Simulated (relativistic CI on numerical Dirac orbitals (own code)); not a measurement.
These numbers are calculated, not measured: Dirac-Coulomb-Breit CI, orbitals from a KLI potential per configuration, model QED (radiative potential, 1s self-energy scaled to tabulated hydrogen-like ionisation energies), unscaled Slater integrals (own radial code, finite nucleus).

The strongest absorption lines from the ground level of an ion, among the configurations computed and to levels below about 767 eV (vacuum wavelength in Å, gf): 18.499 (0.045), 18.838 (0.66), 18.919 (0.051), 18.932 (0.44), 19.016 (0.16), 19.185 (0.096), 54.657 (2), 140.24 (0.38).

Which ion is it?
A. Rf⁴³⁺
B. Md³⁸⁺
C. Md⁴²⁺
D. Md⁴⁰⁺

D. Md⁴⁰⁺ has 61 electrons and the ground level 4d¹⁰4f¹⁴5s ²S1/2; the strongest line goes to 4d¹⁰4f¹⁴5p ²P°3/2. The pattern of lines fixes the number of electrons, and along that sequence the line energies rise steadily with the charge (about as its square where n changes within one kind of shell, about linearly where n is kept but much faster in heavy ions where fine structure, which grows about as Z⁴, sets the gap, and irregularly where shells cross), which fixes Z. Configurations outside the model, such as inner-shell arrays, can give stronger lines. At this charge energies of transitions that change n are usually good to better than 1 %, and those within a shell (Δn = 0) to a few per cent.

LS names give the leading component of a level, which can be under half, so a name can repeat, a term be missing and a line seem to break the LS rules.

Time and hardware: the run behind this took 1.2 s (wall time) on one thread (processor not recorded).
